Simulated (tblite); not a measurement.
C3H9O2Si, charge -1, singlet, at a GFN2-xTB geometry (a state made from the parent by changing its charge); tblite 0.6.0 with GFN1-xTB.

Input for tblite:
```
$ tblite run mol.xyz --method gfn1 --charge -1 --spin 0 --json tblite.json --no-restart

# file mol.xyz
15

C      2.25448555     0.05120584    -0.17381377
O      1.07759142    -0.59164621    -0.46347179
Si    -0.35498896     0.03193566     0.22413356
C     -0.94097293     1.34483251    -1.06799139
C     -1.51329180    -1.45706117    -0.10439502
O     -0.21804898     0.54407629     1.67102667
H      2.28590263     0.36571020     0.87544644
H      3.09944404    -0.62348737    -0.37033015
H      2.38479441     0.95363432    -0.79310480
H     -1.95318039     1.67516891    -0.84418045
H     -0.93425768     0.97435378    -2.09129606
H     -0.30174571     2.22585811    -1.03406564
H     -1.30463526    -2.26700491     0.58903886
H     -2.54351852    -1.14882038     0.05949363
H     -1.44062231    -1.85581587    -1.11210942
```

It wrote (shortened):

```
xTB calculator
 | screened Coulomb repulsion
 | Coulomb electrostatics
 |  * isotropic Klopman-Ohno-Mataga-Nishimoto electrostatics
 |  * onsite third-order electrostatics
 | DFT-D3(BJ) dispersion correction

halogen bonding energy    0.0000000000000E+00 Eh
repulsion energy          2.1945634139339E-01 Eh
dispersion energy        -5.3248779308039E-03 Eh
number of electrons       3.8000000000000E+01 e
integral cutoff           2.8146159136829E+01 bohr

------------------------------------------------------------
  cycle        total energy    energy error   density error
------------------------------------------------------------
      1     -22.54837127466  -2.2762503E+01   6.3032066E-01
      2     -22.81876776350  -2.7039649E-01   3.5289503E-01
      3     -22.82302400142  -4.2562379E-03   1.0860845E-01
      4     -22.82475024252  -1.7262411E-03   1.7093313E-02
      5     -22.82547055034  -7.2030783E-04   5.2131987E-03
      6     -22.82553433394  -6.3783596E-05   3.0091803E-03
      7     -22.82557281711  -3.8483167E-05   4.3722071E-04
      8     -22.82557354387  -7.2676494E-07   7.2203705E-05
      9     -22.82557355469  -1.0822493E-08   2.1754188E-05
     10     -22.82557355638  -1.6887043E-09   8.3074543E-06
------------------------------------------------------------

electronic energy        -2.3039705019845E+01 Eh
total energy             -2.2825573556383E+01 Eh

Post processing:
 | Mayer-Wiberg bond orders

[Info] JSON dump of results written to 'tblite.json'
```
